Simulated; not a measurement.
At22+, 63 electrons, occupied as [Kr] 4d10 4f14 5s2 5p1. Calculated with a radial shooting solver on a logarithmic mesh with Libxc functionals: non-relativistic Kohn-Sham, TPSS, spin-polarised, spherical densities, point nucleus; open shells are filled with parallel spins first (spin-orbit coupling, left out, can overturn this in heavy ions); meta-GGA in the generalised Kohn-Sham scheme; relativity is left out, which matters for an element this heavy.

X-ray form factor f0, the Fourier transform of the density (f0(0) = 63):

sin(theta)/lambda (1/angstrom)  f0 (electrons)
0.05                                    62.841
0.1                                     62.368
0.15                                    61.596
0.2                                     60.545
0.25                                    59.245
0.3                                     57.727
0.4                                     54.189
0.5                                     50.226
0.6                                     46.109
0.8                                     38.185
1                                       31.373
1.25                                    24.790
1.5                                     20.198
2                                       15.136

The run behind this needed 0.23 s on one thread (processor not recorded).
